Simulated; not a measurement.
## Molecular dynamics of ClH3O3Ti

The input (input.yaml):

```yaml
crystal:
  periodic: [false, false, false]
  atoms:
    - { symbol: Ti, position_ang: [-0.032521, -0.028587, 0.032132] }
    - { symbol: Cl, position_ang: [0.030709, 0.135812, 2.221911] }
    - { symbol: O, position_ang: [1.609818, -0.074964, -0.615801] }
    - { symbol: H, position_ang: [2.213889, -0.824102, -0.767889] }
    - { symbol: O, position_ang: [-0.839785, 1.384557, -0.653775] }
    - { symbol: H, position_ang: [-1.782548, 1.559005, -0.826993] }
    - { symbol: O, position_ang: [-0.901866, -1.497734, -0.330818] }
    - { symbol: H, position_ang: [-1.389896, -2.302486, -0.091667] }
basis:
  gaussian: { orbitals: def2-SVP }
hamiltonian:
  xc: lda
md:
  timestep: 0.25
  n_steps: 150
  ensemble: nve_milne
  temperature: 1500.0
  initial_velocities: maxwell_boltzmann
  seed: 650251
  masses: [{ species: H, mass: 2.014 }]
```

Run as:

```bash
$ dft run input.yaml --threads 2 --pin off --max-ram 3072MiB --backend cpu --events-out ev --progress --plain --runs-dir out
```

It starts from a relaxed structure.

Output, in part (one step line in 2, the closing report, with atoms numbered from 0):

```
md step     0: t =     0.00 fs  T =  1500.0 K  F+E_penalty+E_count = -41683.30768472 eV  E_kin = 1.163340 eV  conserved = -41682.14434473 eV  (29 SCF iters)
md step     2: t =     0.50 fs  T =  1481.9 K  F+E_penalty+E_count = -41683.29363752 eV  E_kin = 1.149315 eV  conserved = -41682.14432258 eV  (32 SCF iters)
md step     4: t =     1.00 fs  T =  1429.8 K  F+E_penalty+E_count = -41683.25320295 eV  E_kin = 1.108877 eV  conserved = -41682.14432546 eV  (32 SCF iters)
md step     6: t =     1.50 fs  T =  1355.0 K  F+E_penalty+E_count = -41683.19524422 eV  E_kin = 1.050913 eV  conserved = -41682.14433163 eV  (32 SCF iters)
md step     8: t =     2.00 fs  T =  1279.0 K  F+E_penalty+E_count = -41683.13626150 eV  E_kin = 0.991935 eV  conserved = -41682.14432631 eV  (32 SCF iters)
md step    10: t =     2.50 fs  T =  1225.1 K  F+E_penalty+E_count = -41683.09450197 eV  E_kin = 0.950173 eV  conserved = -41682.14432921 eV  (32 SCF iters)
md step    12: t =     3.00 fs  T =  1208.2 K  F+E_penalty+E_count = -41683.08133187 eV  E_kin = 0.937003 eV  conserved = -41682.14432877 eV  (32 SCF iters)
md step    14: t =     3.50 fs  T =  1226.3 K  F+E_penalty+E_count = -41683.09541188 eV  E_kin = 0.951082 eV  conserved = -41682.14432964 eV  (32 SCF iters)
md step    16: t =     4.00 fs  T =  1263.3 K  F+E_penalty+E_count = -41683.12408586 eV  E_kin = 0.979758 eV  conserved = -41682.14432824 eV  (32 SCF iters)
md step    18: t =     4.50 fs  T =  1297.6 K  F+E_penalty+E_count = -41683.15072134 eV  E_kin = 1.006400 eV  conserved = -41682.14432114 eV  (31 SCF iters)
md step    20: t =     5.00 fs  T =  1312.8 K  F+E_penalty+E_count = -41683.16247082 eV  E_kin = 1.018142 eV  conserved = -41682.14432865 eV  (32 SCF iters)
md step    22: t =     5.50 fs  T =  1302.0 K  F+E_penalty+E_count = -41683.15406898 eV  E_kin = 1.009741 eV  conserved = -41682.14432758 eV  (32 SCF iters)
md step    24: t =     6.00 fs  T =  1267.5 K  F+E_penalty+E_count = -41683.12730999 eV  E_kin = 0.982990 eV  conserved = -41682.14432024 eV  (32 SCF iters)
md step    26: t =     6.50 fs  T =  1217.2 K  F+E_penalty+E_count = -41683.08834169 eV  E_kin = 0.944013 eV  conserved = -41682.14432884 eV  (32 SCF iters)
md step    28: t =     7.00 fs  T =  1161.1 K  F+E_penalty+E_count = -41683.04485567 eV  E_kin = 0.900529 eV  conserved = -41682.14432714 eV  (32 SCF iters)
md step    30: t =     7.50 fs  T =  1108.7 K  F+E_penalty+E_count = -41683.00418078 eV  E_kin = 0.859859 eV  conserved = -41682.14432200 eV  (32 SCF iters)
md step    32: t =     8.00 fs  T =  1067.6 K  F+E_penalty+E_count = -41682.97233864 eV  E_kin = 0.828011 eV  conserved = -41682.14432737 eV  (32 SCF iters)
md step    34: t =     8.50 fs  T =  1043.6 K  F+E_penalty+E_count = -41682.95370774 eV  E_kin = 0.809382 eV  conserved = -41682.14432609 eV  (32 SCF iters)
md step    36: t =     9.00 fs  T =  1040.0 K  F+E_penalty+E_count = -41682.95089486 eV  E_kin = 0.806570 eV  conserved = -41682.14432486 eV  (31 SCF iters)
md step    38: t =     9.50 fs  T =  1057.5 K  F+E_penalty+E_count = -41682.96451196 eV  E_kin = 0.820187 eV  conserved = -41682.14432511 eV  (31 SCF iters)
md step    40: t =    10.00 fs  T =  1094.0 K  F+E_penalty+E_count = -41682.99278537 eV  E_kin = 0.848460 eV  conserved = -41682.14432497 eV  (32 SCF iters)
md step    42: t =    10.50 fs  T =  1143.5 K  F+E_penalty+E_count = -41683.03115984 eV  E_kin = 0.886832 eV  conserved = -41682.14432805 eV  (32 SCF iters)
md step    44: t =    11.00 fs  T =  1196.5 K  F+E_penalty+E_count = -41683.07224667 eV  E_kin = 0.927923 eV  conserved = -41682.14432369 eV  (32 SCF iters)
md step    46: t =    11.50 fs  T =  1240.7 K  F+E_penalty+E_count = -41683.10658827 eV  E_kin = 0.962263 eV  conserved = -41682.14432485 eV  (32 SCF iters)
md step    48: t =    12.00 fs  T =  1264.0 K  F+E_penalty+E_count = -41683.12460464 eV  E_kin = 0.980274 eV  conserved = -41682.14433034 eV  (32 SCF iters)
md step    50: t =    12.50 fs  T =  1257.6 K  F+E_penalty+E_count = -41683.11970506 eV  E_kin = 0.975381 eV  conserved = -41682.14432375 eV  (32 SCF iters)
md step    52: t =    13.00 fs  T =  1221.7 K  F+E_penalty+E_count = -41683.09182315 eV  E_kin = 0.947497 eV  conserved = -41682.14432597 eV  (32 SCF iters)
md step    54: t =    13.50 fs  T =  1167.2 K  F+E_penalty+E_count = -41683.04958810 eV  E_kin = 0.905257 eV  conserved = -41682.14433078 eV  (32 SCF iters)
md step    56: t =    14.00 fs  T =  1114.6 K  F+E_penalty+E_count = -41683.00880326 eV  E_kin = 0.864475 eV  conserved = -41682.14432782 eV  (32 SCF iters)
md step    58: t =    14.50 fs  T =  1085.6 K  F+E_penalty+E_count = -41682.98624516 eV  E_kin = 0.841915 eV  conserved = -41682.14432989 eV  (32 SCF iters)
md step    60: t =    15.00 fs  T =  1092.1 K  F+E_penalty+E_count = -41682.99135245 eV  E_kin = 0.847024 eV  conserved = -41682.14432821 eV  (32 SCF iters)
md step    62: t =    15.50 fs  T =  1130.8 K  F+E_penalty+E_count = -41683.02130438 eV  E_kin = 0.876975 eV  conserved = -41682.14432949 eV  (32 SCF iters)
md step    64: t =    16.00 fs  T =  1184.7 K  F+E_penalty+E_count = -41683.06315442 eV  E_kin = 0.918826 eV  conserved = -41682.14432863 eV  (32 SCF iters)
md step    66: t =    16.50 fs  T =  1233.6 K  F+E_penalty+E_count = -41683.10107729 eV  E_kin = 0.956756 eV  conserved = -41682.14432109 eV  (32 SCF iters)
md step    68: t =    17.00 fs  T =  1262.4 K  F+E_penalty+E_count = -41683.12336863 eV  E_kin = 0.979041 eV  conserved = -41682.14432806 eV  (32 SCF iters)
md step    70: t =    17.50 fs  T =  1265.1 K  F+E_penalty+E_count = -41683.12548411 eV  E_kin = 0.981157 eV  conserved = -41682.14432750 eV  (32 SCF iters)
md step    72: t =    18.00 fs  T =  1244.1 K  F+E_penalty+E_count = -41683.10918621 eV  E_kin = 0.964867 eV  conserved = -41682.14431963 eV  (32 SCF iters)
md step    74: t =    18.50 fs  T =  1206.3 K  F+E_penalty+E_count = -41683.07990867 eV  E_kin = 0.935581 eV  conserved = -41682.14432797 eV  (32 SCF iters)
md step    76: t =    19.00 fs  T =  1160.3 K  F+E_penalty+E_count = -41683.04420526 eV  E_kin = 0.899878 eV  conserved = -41682.14432727 eV  (32 SCF iters)
md step    78: t =    19.50 fs  T =  1113.8 K  F+E_penalty+E_count = -41683.00812193 eV  E_kin = 0.863800 eV  conserved = -41682.14432196 eV  (32 SCF iters)
md step    80: t =    20.00 fs  T =  1073.0 K  F+E_penalty+E_count = -41682.97648739 eV  E_kin = 0.832161 eV  conserved = -41682.14432683 eV  (32 SCF iters)
md step    82: t =    20.50 fs  T =  1042.4 K  F+E_penalty+E_count = -41682.95279506 eV  E_kin = 0.808469 eV  conserved = -41682.14432613 eV  (32 SCF iters)
md step    84: t =    21.00 fs  T =  1025.0 K  F+E_penalty+E_count = -41682.93928202 eV  E_kin = 0.794958 eV  conserved = -41682.14432393 eV  (32 SCF iters)
md step    86: t =    21.50 fs  T =  1022.0 K  F+E_penalty+E_count = -41682.93690875 eV  E_kin = 0.792584 eV  conserved = -41682.14432504 eV  (32 SCF iters)
md step    88: t =    22.00 fs  T =  1032.5 K  F+E_penalty+E_count = -41682.94509562 eV  E_kin = 0.800771 eV  conserved = -41682.14432483 eV  (32 SCF iters)
md step    90: t =    22.50 fs  T =  1053.4 K  F+E_penalty+E_count = -41682.96128729 eV  E_kin = 0.816961 eV  conserved = -41682.14432671 eV  (32 SCF iters)
md step    92: t =    23.00 fs  T =  1078.3 K  F+E_penalty+E_count = -41682.98059575 eV  E_kin = 0.836272 eV  conserved = -41682.14432406 eV  (32 SCF iters)
md step    94: t =    23.50 fs  T =  1098.1 K  F+E_penalty+E_count = -41682.99593674 eV  E_kin = 0.851613 eV  conserved = -41682.14432408 eV  (32 SCF iters)
md step    96: t =    24.00 fs  T =  1102.1 K  F+E_penalty+E_count = -41682.99906681 eV  E_kin = 0.854738 eV  conserved = -41682.14432838 eV  (32 SCF iters)
md step    98: t =    24.50 fs  T =  1081.0 K  F+E_penalty+E_count = -41682.98271209 eV  E_kin = 0.838388 eV  conserved = -41682.14432393 eV  (31 SCF iters)
md step   100: t =    25.00 fs  T =  1030.5 K  F+E_penalty+E_count = -41682.94355131 eV  E_kin = 0.799226 eV  conserved = -41682.14432493 eV  (32 SCF iters)
md step   102: t =    25.50 fs  T =   955.1 K  F+E_penalty+E_count = -41682.88504894 eV  E_kin = 0.740720 eV  conserved = -41682.14432894 eV  (32 SCF iters)
md step   104: t =    26.00 fs  T =   869.1 K  F+E_penalty+E_count = -41682.81834984 eV  E_kin = 0.674023 eV  conserved = -41682.14432663 eV  (32 SCF iters)
md step   106: t =    26.50 fs  T =   793.1 K  F+E_penalty+E_count = -41682.75945684 eV  E_kin = 0.615128 eV  conserved = -41682.14432847 eV  (31 SCF iters)
md step   108: t =    27.00 fs  T =   745.8 K  F+E_penalty+E_count = -41682.72275227 eV  E_kin = 0.578424 eV  conserved = -41682.14432810 eV  (31 SCF iters)
md step   110: t =    27.50 fs  T =   734.7 K  F+E_penalty+E_count = -41682.71411704 eV  E_kin = 0.569788 eV  conserved = -41682.14432920 eV  (32 SCF iters)
md step   112: t =    28.00 fs  T =   753.0 K  F+E_penalty+E_count = -41682.72829846 eV  E_kin = 0.583969 eV  conserved = -41682.14432917 eV  (32 SCF iters)
md step   114: t =    28.50 fs  T =   784.0 K  F+E_penalty+E_count = -41682.75236847 eV  E_kin = 0.608046 eV  conserved = -41682.14432252 eV  (32 SCF iters)
md step   116: t =    29.00 fs  T =   809.9 K  F+E_penalty+E_count = -41682.77247275 eV  E_kin = 0.628145 eV  conserved = -41682.14432748 eV  (32 SCF iters)
md step   118: t =    29.50 fs  T =   818.7 K  F+E_penalty+E_count = -41682.77930401 eV  E_kin = 0.634976 eV  conserved = -41682.14432775 eV  (31 SCF iters)
md step   120: t =    30.00 fs  T =   806.7 K  F+E_penalty+E_count = -41682.76993596 eV  E_kin = 0.625615 eV  conserved = -41682.14432057 eV  (32 SCF iters)
md step   122: t =    30.50 fs  T =   776.6 K  F+E_penalty+E_count = -41682.74663914 eV  E_kin = 0.602312 eV  conserved = -41682.14432697 eV  (32 SCF iters)
md step   124: t =    31.00 fs  T =   735.2 K  F+E_penalty+E_count = -41682.71451916 eV  E_kin = 0.570192 eV  conserved = -41682.14432716 eV  (32 SCF iters)
md step   126: t =    31.50 fs  T =   689.9 K  F+E_penalty+E_count = -41682.67941248 eV  E_kin = 0.535091 eV  conserved = -41682.14432189 eV  (32 SCF iters)
md step   128: t =    32.00 fs  T =   647.6 K  F+E_penalty+E_count = -41682.64659178 eV  E_kin = 0.502265 eV  conserved = -41682.14432675 eV  (32 SCF iters)
md step   130: t =    32.50 fs  T =   613.6 K  F+E_penalty+E_count = -41682.62022727 eV  E_kin = 0.475900 eV  conserved = -41682.14432678 eV  (32 SCF iters)
md step   132: t =    33.00 fs  T =   591.8 K  F+E_penalty+E_count = -41682.60330693 eV  E_kin = 0.458983 eV  conserved = -41682.14432415 eV  (32 SCF iters)
md step   134: t =    33.50 fs  T =   584.6 K  F+E_penalty+E_count = -41682.59769147 eV  E_kin = 0.453366 eV  conserved = -41682.14432591 eV  (32 SCF iters)
md step   136: t =    34.00 fs  T =   592.8 K  F+E_penalty+E_count = -41682.60406025 eV  E_kin = 0.459735 eV  conserved = -41682.14432555 eV  (32 SCF iters)
md step   138: t =    34.50 fs  T =   615.5 K  F+E_penalty+E_count = -41682.62164807 eV  E_kin = 0.477322 eV  conserved = -41682.14432626 eV  (31 SCF iters)
md step   140: t =    35.00 fs  T =   649.2 K  F+E_penalty+E_count = -41682.64782513 eV  E_kin = 0.503500 eV  conserved = -41682.14432532 eV  (32 SCF iters)
md step   142: t =    35.50 fs  T =   687.8 K  F+E_penalty+E_count = -41682.67776721 eV  E_kin = 0.533442 eV  conserved = -41682.14432488 eV  (32 SCF iters)
md step   144: t =    36.00 fs  T =   722.4 K  F+E_penalty+E_count = -41682.70458849 eV  E_kin = 0.560261 eV  conserved = -41682.14432785 eV  (32 SCF iters)
md step   146: t =    36.50 fs  T =   742.7 K  F+E_penalty+E_count = -41682.72030695 eV  E_kin = 0.575982 eV  conserved = -41682.14432527 eV  (32 SCF iters)
md step   148: t =    37.00 fs  T =   739.5 K  F+E_penalty+E_count = -41682.71785625 eV  E_kin = 0.573531 eV  conserved = -41682.14432499 eV  (32 SCF iters)
md step   150: t =    37.50 fs  T =   708.7 K  F+E_penalty+E_count = -41682.69393348 eV  E_kin = 0.549605 eV  conserved = -41682.14432839 eV  (31 SCF iters)
Total energy: -41682.69403206 eV, -1531.8107521336 hartree
Atom 0 at    -0.074952    -0.049405    -0.068192 Å, force    -0.845775    -1.564777     0.424624 eV/Å
Atom 1 at    -0.055408     0.208540     2.084037 Å, force     0.260923    -0.101319     0.499377 eV/Å
Atom 2 at     1.601153    -0.070695    -0.594478 Å, force     0.051359     0.099727    -0.190874 eV/Å
Atom 3 at     2.030410    -0.950200    -0.634318 Å, force     0.125153     0.031041     0.016811 eV/Å
Atom 4 at    -0.920846     1.525205    -0.362475 Å, force     0.427238    -0.946398    -0.453239 eV/Å
Atom 5 at    -0.303036     2.172942     0.037462 Å, force    -0.192845     0.421408    -0.050409 eV/Å
Atom 6 at    -0.642737    -1.832401    -0.189711 Å, force     1.646908     2.603730    -0.726885 eV/Å
Atom 7 at    -1.507387    -2.068328     0.117175 Å, force    -1.472961    -0.543411     0.480595 eV/Å
Dipole moment:     0.038724    -0.169032    -0.209391 e Å
```

The run went to its last step. The conserved energy stayed within 0.0034 meV per atom of its start (net change 0.0021 meV per atom), so the integration is sound. A run of 0.037 ps of so small a system gives no equilibrium averages.

No bond is clearly made or broken; grazing contacts change: Ti1–H4 2.51 → 2.36 Å, Ti1–H6 2.51 → 2.24 Å. Pairs count as bonded within 1.25 times the sum of covalent radii (0.12 Å more for H–H).

Last frame:

```xyz
8
Properties=species:S:1:pos:R:3
Ti -0.075 -0.049 -0.068
Cl -0.055 0.208 2.084
O 1.601 -0.071 -0.595
H 2.030 -0.950 -0.634
O -0.921 1.525 -0.362
H -0.303 2.173 0.037
O -0.643 -1.832 -0.190
H -1.507 -2.068 0.117
```

Time of the run: 3.7 min on 2 threads of Arm Neoverse V1, on a shared host, peak memory 0.15 GiB.
